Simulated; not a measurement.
Saddle point of CH6Cl3Si2, doublet (SiCl₃ ([Cl][Si]([Cl])[Cl]) + CH₆Si ([CH3][SiH3]) → SiHCl₃ ([Cl][SiH]([Cl])[Cl]) + CH₅Si ([CH3][SiH2]); bonds formed: H1–Si4; bonds broken: H1–Si2), PBE0-D4/def2-TZVP structure:

```xyz
12
angstrom
H -0.2379 0.0299 1.0046
Si -0.0140 -1.4852 -0.0354
C 0.2728 -0.7611 -1.7343
Si -0.2547 1.6355 1.5137
Cl 1.5583 2.0877 2.3497
Cl -1.7438 2.1218 2.8324
Cl -0.4852 2.7661 -0.1817
H 1.1560 -2.2559 0.4674
H -1.2469 -2.3161 0.0353
H -0.5842 -0.1581 -2.0418
H 1.1546 -0.1170 -1.7319
H 0.4250 -1.5474 -2.4781
```

Energies are electronic, without zero-point energy. Barriers and step energies count from the start structure reached by relaxing down the imaginary mode; all methods use the PBE0-D4 structures, on which another method's saddle can fall below an end. Computed with an electronic-structure code (basis: def2-TZVPP, with def2-QZVPP for the basis limit); correlated methods freeze the cores; orbitals are unrestricted. B3LYP uses VWN-RPA correlation. Extrapolation: Hartree–Fock as exp(−7.88 √X), correlation as X^−2.97.

| method | barrier (eV) | step energy (eV) |
| --- | --- | --- |
| SPW92 | ? | 0.107 |
| PBE-D4 | 0.186 | 0.097 |
| BLYP-D4 | 0.252 | 0.134 |
| r2SCAN-D4 | 0.296 | 0.061 |
| B97M-V | ? | 0.070 |
| PBE0-D4 | 0.277 | 0.040 |
| B3LYP-D4 | 0.323 | 0.086 |
| r2SCAN0-D4 | 0.361 | 0.033 |
| BHLYP-D4 | 0.445 | 0.032 |
| CAM-B3LYP-D4 | ? | 0.053 |
| wB97X-V | 0.407 | 0.035 |
| wB97M-V | 0.423 | 0.052 |
| B2PLYP | 0.403 | 0.065 |
| PBE-QIDH | 0.401 | 0.002 |
| RPA on PBE | 0.493 | 0.038 |
| HF | 0.790 | -0.018 |
| MP2 | 0.504 | -0.006 |
| CCSD | 0.507 | -0.005 |
| CCSD(T) | 0.467 | 0.009 |

**Question.** Fill in the withheld barriers. (An estimate is asked for; the value comes from the calculation.)

**Answer.** Computed: CAM-B3LYP-D4 0.393; SPW92 0.088; B97M-V 0.239 eV. Each is the energy of the saddle less that of the start structure, by the same method.

For comparison, the barrier by CCSD(T) at an estimated basis limit (MP2 extrapolated from triple and quadruple zeta, plus CCSD(T) − MP2 in triple zeta) is 0.442 eV.

The T1 diagnostic stays at or below 0.012. ⟨S²⟩ of the unrestricted Hartree–Fock references: 0.75 to 0.78 (a pure state has 0.75).

Radical steps of this kind take place in plasma deposition and etching.

Labels in which every atom is bracketed show which atoms are joined, not bond orders.

For scale, one of the runs: CCSD(T)/def2-TZVPP, 325 basis functions, launched by `dft run in.yaml --threads 4 --pin off --events-out ev --progress --plain --max-ram 66560MiB --backend cuda --devices 0, --max-vram 37GiB`. Hardware: 4 CPU threads of an AMD EPYC 7R13 and a share of one NVIDIA H100, shared host. Wall time 22 s; peak host memory 0.86 GiB.
